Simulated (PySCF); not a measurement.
Bonds (- single, = double, # triple, : aromatic): C1#C2 1.216 Å, C2-Si3 1.824 Å, Si3-F4 1.626 Å, Si3-C5 1.848 Å, C5=C6 1.314 Å, C6=S7 1.554 Å. C1 carries H8; Si3 carries H9; C5 carries H10. Stereochemistry as in C#C[Si@H](F)C=C=S.

Geometry: PBE0-D3(BJ)/def2-SVP; GIAO shifts from PySCF 2.14, gas phase, non-relativistic, averaged over equivalent atoms.

At LC-wPBE/pcSseg-1 (148 basis functions, 26 s wall time on 1 thread of an Arm Neoverse V1, shared host):
| atoms | δ (ppm) |
| --- | --- |
| C6 | 256.1 |
| C1 | 112.1 |
| C2 | 87.1 |
| C5 | 50.4 |
| Si3 | -11.7 |
| F4 | -154.9 |
| S7 | 286.2 |
| H9 | 5.01 |
| H10 | 4.20 |
| H8 | 2.55 |

References, each an isolated molecule treated in the same way: $^{13}$C (σ = 188.56 ppm), $^{29}$Si (σ = 358.50 ppm), $^{1}$H (σ = 31.33 ppm) against TMS; $^{19}$F (σ = 205.86 ppm) against CFCl3; $^{33}$S (σ = 493.10 ppm) vs CS2.

Q: Predict the values at PBE0/pcSseg-1 on the same geometry.

A: 
```
atoms  δ at PBE0/pcSseg-1  change
   C6               241.7   -14.4
   C1               105.8    -6.3
   C2                83.2    -3.9
   C5                50.5    +0.1
  Si3               -20.8    -9.1
   F4              -169.3   -14.4
   S7               210.0   -76.2
   H9                5.16   +0.15
  H10                4.25   +0.05
   H8                2.54   -0.01
```

Chemical shifts δ = σref − σ; $^{13}$C (σ = 184.41 ppm) and $^{29}$Si (σ = 351.99 ppm) and $^{1}$H (σ = 31.27 ppm) against TMS; $^{19}$F (σ = 177.25 ppm) against CFCl3; CS2 for $^{33}$S (σ = 495.66 ppm), all at this level.

The largest change is at S7 (thione sulfur). Cost: 148 basis functions, 13 s wall time on 1 thread of an Arm Neoverse V1, shared host. The order of the carbon signals is the same at both levels.

Unscaled 19F shifts against computed CFCl3 carry errors that often reach 10 to 50 ppm.
